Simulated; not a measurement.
Reactions of C2H10Al2Si, SMILES `C[CH]([SiH3])[AlH][AlH2]`.

Isolated molecules relaxed with PBE0-D4/def2-TZVP; ΔE leaves out vibrations. CCSD(T)/CBS adds triple-zeta CCSD(T) − MP2 to the extrapolated MP2 energy (def2 sets, frozen cores). This one scheme is used for every species, atoms too. No spin–orbit coupling; open shells (•) take unrestricted orbitals. Spin–orbit coupling would lower the free atoms: a little for Al, C, Si. For Se outer-core shells are correlated without core-valence functions, so the limit isn't a true one: a few kJ/mol of doubt a bond, and 10 to 20 or more in all where bonds break to atoms. Scalar relativity is left out up to krypton. One conformer a species, not always the lowest.

Order these by ΔE at CCSD(T)/CBS, lowest first. (Best estimate.)
A. `C[CH]([SiH3])[AlH][AlH2]` → 2 Al• + 2 C• + 10 H• + Si•
B. `C[CH]([SiH3])[AlH][AlH2]` → `C[CH2][AlH][AlH][SiH3]`
C. `C[CH]([SiH3])[AlH][AlH2]` + `N[SiH3]` → `C[CH]([SiH3])[AlH][NH2]` + `[AlH2][SiH3]`
D. `C[CH]([SiH3])[AlH][AlH2]` + `C=C(N)S` → `C=[C]([AlH2])S` + `C[CH]([SiH3])[AlH][NH2]`
E. `C[CH]([SiH3])[AlH][AlH2]` → `C[CH2][AlH][AlH2]` + `[SiH2]`
F. `C[CH]([SiH3])[AlH][AlH2]` + `NCBCl` → `[SiH3]NCBCl` + `C[CH2][AlH][AlH2]`
G. `C[CH]([SiH3])[AlH][AlH2]` + `[SiH3]C[SeH]` → `[SiH3]C[Se][SiH3]` + `C[CH2][AlH][AlH2]`
H. `C[CH]([SiH3])[AlH][AlH2]` + NH₃ → `C[CH]([SiH3])[AlH][NH2]` + `[AlH3]`

D (-39.3 kcal/mol), H (-22.6 kcal/mol), C (-14.4 kcal/mol), G (-12.2 kcal/mol), F (-6.7 kcal/mol), B (-0.9 kcal/mol), E (+58.4 kcal/mol), A (+1123.9 kcal/mol).

Largest T1 diagnostic: 0.018, for Al•.

Wall times of runs on species here (3 to 15 atoms): PBE0-D4/def2-TZVP relaxation (15 runs), 1.1 s to 2.4 min each; PBE0-D4/def2-TZVP vibrational analysis (10 runs), 0.9 s to 4.2 min each. They ran on 2 to 4 threads of various AMD EPYC, Arm Neoverse and Intel Xeon processors (where recorded). Some hosts were shared with other jobs. The program was a development build.
